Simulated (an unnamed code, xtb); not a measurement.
One start relaxed at several levels (xtb for GFN2-xTB, else the unnamed code in def2-TZVP; the unnamed code runs restricted): [Al(Me)(OiPr)]+, ligands placed rigidly round Al1: bent 150, second arrangement.

```xyz
16

Al    -0.3546    -1.8793     0.2737
C     -0.0973    -2.9423     1.9058
H      0.9071    -3.3821     1.8884
H     -0.8484    -3.7404     1.9479
H     -0.2011    -2.2908     2.7818
O     -0.3080    -0.4669    -0.4867
C     -0.1865     0.8487    -1.0918
C      1.2873     1.1956    -1.1623
C     -0.9865     1.8281    -0.2564
H     -0.6115     0.7594    -2.0953
H      1.7006     1.2894    -0.1592
H      1.4188     2.1395    -1.6852
H      1.8332     0.4231    -1.7011
H     -2.0152     1.4873    -0.1528
H     -0.5452     1.9295     0.7334
H     -0.9924     2.8010    -0.7403
```
Charge +1, spin multiplicity 1.

Bonds are judged by distance (1.2 times the sum of covalent radii, 1.32 for bridging hydrogen, 1.5 where pieces are held stiffly; atoms across a flat four-ring of two O, N, S or halogen bridges, and doubly bridged s-block atoms, are not joined).

| level | first stationary point | lowering from it (kcal/mol) | final structure | point group | Al–C bonds (Å) | Al–O bonds (Å) | C–C bonds (Å) | lowest mode (cm⁻¹) | rough cost (core-s, shared machine) |
|---|---|---|---|---|---|---|---|---|---|
| GFN2-xTB | very flat minimum (lowest mode 10i cm⁻¹; its symmetry is not resolved) | 0.0 | same bonds, linear | C1 | 1.965 | 1.606 | 1.516 | 10i | - |
| PBE | very flat minimum (lowest mode 10i cm⁻¹; its symmetry is not resolved) | 0.0 | same bonds, linear | C1 | 1.920 | 1.614 | 1.516 | 10i | 700 |
| B3LYP (VWN5) | very flat minimum (lowest mode 9i cm⁻¹; its symmetry is not resolved) | 0.0 | same bonds, linear | C1 | 1.916 | 1.602 | 1.515 | 9i | 1000 |
